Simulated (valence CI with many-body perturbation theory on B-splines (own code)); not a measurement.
# Md XIX: calculated level list

Method: relativistic CI+MBPT: five valence electrons over a frozen Dirac-Fock core [Xe] 4f14 5d10, a basis of 7 s, 7 p, 7 d, 7 f, 4 g, 2 h functions for each j, with the one-electron correlation potential Σ1, the two-electron term Σ2, the three-electron term Σ3, Breit, model QED; selected CI, second order for the rest, scaled by the run's own slope (own B-spline code, finite nucleus).

No measured levels were compared; by estimate terms of the open shell hold to a few per cent of their energy, and close levels can change places; configurations with another count of f electrons can be misplaced by thousands of cm⁻¹. Among the levels kept, up to 1400 cm⁻¹ of a level comes from second order outside the variational space, and about a tenth of that is noise between levels of different J, which matters for small intervals.

Levels 181 to 225 of 227, with energies above the lowest level, (5f5/2^3 6s^2) J=9/2. "Leading %" is the weight of the configuration and term that name the level; weights of strongly mixed levels are sums over their largest components and can fall short. In the jj column 3d3/2^4 stands for four electrons in 3d with j = 3/2.

```csv
No.,Configuration,Term,J,E (cm⁻¹),Leading %,Second component,Leading jj,g
181,5f⁴6s,⁴G,9/2,287570,12,9 % 5f⁴6s ⁶D,5f5/2^2 5f7/2 6s 6p1/2 (34 %),1.154
182,5f⁴6s,²I,11/2,287820,16,13 % 5f⁴6s ²H,5f5/2^2 5f7/2^2 6s (41 %),1.072
183,5f⁴6s,⁴L,19/2,287840,42,29 % 5f⁴6s ⁴M,5f5/2 5f7/2^3 6s (55 %),1.082
184,5f⁴6s,⁴F,5/2,287880,9,8 % 5f³6s6p ⁶F,5f5/2^3 6s 6p1/2 (39 %),1.177
185,5f⁴6s,⁴G,7/2,288170,22,19 % 5f⁴6s ⁴H,5f5/2^2 5f7/2^2 6s (60 %),1.036
186,5f³6s6p,⁴L,13/2,288730,21,10 % 5f⁴6s ⁴I,5f5/2^2 5f7/2 6s 6p1/2 (41 %),0.984
187,5f³6s6p,⁶P,5/2,288880,12,10 % 5f⁴6s ⁴F,5f5/2^2 5f7/2 6s 6p1/2 (42 %),1.294
188,5f⁴6s,⁴K,17/2,288970,37,18 % 5f⁴6s ²L,5f5/2^2 5f7/2^2 6s (54 %),1.145
189,5f⁴6s,⁴G,9/2,289030,11,10 % 5f³6s6p ⁶H,5f5/2^2 5f7/2 6s 6p1/2 (43 %),1.098
190,5f⁴6s,²K,13/2,289260,43,21 % 5f⁴6s ²I,5f5/2^2 5f7/2^2 6s (49 %),1.032
191,5f⁴6s,⁴K,15/2,290030,17,17 % 5f⁴6s ⁴I,5f5/2^2 5f7/2^2 6s (35 %),1.136
192,5f⁴6s,⁴G,7/2,290180,22,15 % 5f⁴6s ²F,5f5/2^2 5f7/2^2 6s (33 %),1.121
193,5f⁴6s,²I,11/2,290570,19,12 % 5f⁴6s ⁴K,5f5/2^2 5f7/2^2 6s (58 %),1.036
194,5f⁴6s,⁴G,5/2,291410,14,13 % 5f⁴6s ⁴F,5f5/2^2 5f7/2^2 6s (41 %),1.078
195,5f⁴6s,²I,11/2,291860,7,6 % 5f³6s6p ⁴G,5f5/2^2 5f7/2 6s 6p1/2 (54 %),1.100
196,5f⁴6s,⁴F,7/2,292440,23,10 % 5f⁴6s ²G,5f5/2 5f7/2^3 6s (34 %),1.002
197,5f⁴6s,⁴I,9/2,293010,30,22 % 5f⁴6s ²H,5f5/2^2 5f7/2^2 6s (48 %),0.957
198,5f⁴6s,⁴I,15/2,293030,37,23 % 5f⁴6s ²L,5f5/2 5f7/2^3 6s (80 %),1.056
199,5f⁴6s,⁴H,13/2,293250,28,23 % 5f⁴6s ⁴I,5f5/2 5f7/2^3 6s (53 %),1.105
200,5f⁴6s,⁴P,1/2,293430,26,14 % 5f⁴6s ⁶D,5f5/2^2 5f7/2^2 6s (44 %),1.661
201,5f⁴6s,⁴G,11/2,294070,33,12 % 5f⁴6s ⁴H,5f5/2^2 5f7/2^2 6s (42 %),1.109
202,5f⁴6s,²F,5/2,294110,18,16 % 5f⁴6s ⁴G,5f5/2^2 5f7/2^2 6s (53 %),1.036
203,5f³6s6p,⁶F,3/2,294150,11,9 % 5f⁴6s ⁴F,5f5/2^2 5f7/2 6s 6p1/2 (48 %),1.045
204,5f⁴6s,²G,7/2,294330,22,16 % 5f⁴6s ²F,5f5/2 5f7/2^3 6s (41 %),1.073
205,5f⁴6s,⁴H,9/2,294600,22,10 % 5f⁴6s ²H,5f5/2^2 5f7/2^2 6s (30 %),1.078
206,5f⁴6s,⁴F,7/2,295380,11,10 % 5f⁴6s ⁴H,5f5/2^2 5f7/2^2 6s (36 %),1.010
207,5f⁴6s,⁴D,3/2,295740,23,19 % 5f⁴6s ⁴P,5f5/2^2 5f7/2^2 6s (42 %),1.193
208,5f⁴6s,⁴K,15/2,295950,33,21 % 5f⁴6s ²L,5f5/2^2 5f7/2^2 6s (56 %),1.058
209,5f⁴6s,⁴G,9/2,295990,20,11 % 5f⁴6s ⁴F,5f5/2 5f7/2^3 6s (34 %),1.121
210,5f⁴6s,²M,19/2,296430,36,34 % 5f⁴6s ²N,5f5/2^2 5f7/2^2 6s (54 %),1.041
211,5f³6s6p,⁴H,7/2,296740,12,7 % 5f³6s6p ⁶D,5f5/2^2 5f7/2 6s 6p1/2 (58 %),1.117
212,5f⁴6s,²P,1/2,297030,43,18 % 5f⁴6s ⁴D,5f5/2 5f7/2^3 6s (47 %),0.922
213,5f³6s6p,⁴M,15/2,297180,27,14 % 5f³6s6p ⁶H,5f5/2^2 5f7/2 6s 6p1/2 (50 %),1.028
214,5f⁴6s,⁴F,9/2,297250,14,12 % 5f⁴6s ²G,5f5/2^2 5f7/2^2 6s (33 %),1.117
215,5f⁴6s,⁴F,5/2,297250,13,11 % 5f³6s6p ⁴G,5f5/2^2 5f7/2 6s 6p1/2 (37 %),1.018
216,5f⁴6s,⁴G,11/2,297430,45,17 % 5f⁴6s ²H,5f5/2^2 5f7/2^2 6s (44 %),1.147
217,5f⁴6s,⁴K,17/2,297800,17,16 % 5f³6s6p ⁴K,5f5/2^2 5f7/2 6s 6p1/2 (43 %),1.114
218,5f⁴6s,⁴D,3/2,298180,24,13 % 5f⁴6s ²D,5f5/2 5f7/2^3 6s (44 %),1.027
219,5f⁴6s,⁴D,5/2,298280,11,11 % 5f³6s6p ⁴G,5f5/2^2 5f7/2 6s 6p1/2 (36 %),1.013
220,5f⁴6s,²D,5/2,299050,22,7 % 5f⁴6s ²F,5f5/2^2 5f7/2 6s 6p1/2 (31 %),1.173
221,5f⁴6s,²G,9/2,299160,18,12 % 5f⁴6s ⁴H,5f5/2 5f7/2^3 6s (33 %),1.085
222,5f⁴6s,⁴H,13/2,299360,17,15 % 5f⁴6s ²K,5f5/2^2 5f7/2^2 6s (28 %),1.067
223,5f⁴6s,²I,11/2,299870,16,15 % 5f⁴6s ⁴H,5f5/2 5f7/2^3 6s (36 %),1.081
224,5f⁴6s,⁴F,7/2,300200,17,9 % 5f⁴6s ⁴G,5f5/2^2 5f7/2^2 6s (34 %),1.084
225,5f⁴6s,⁴F,7/2,301190,15,15 % 5f⁴6s ²G,5f5/2 5f7/2^3 6s (34 %),1.114
```

Where two levels of one J and parity lie close, their mixing, g and order are uncertain.

Run time: the calculation behind this needed 27 min of wall time on one thread of Intel Xeon at 2.3 GHz. The host was shared with other jobs, which can slow a run.
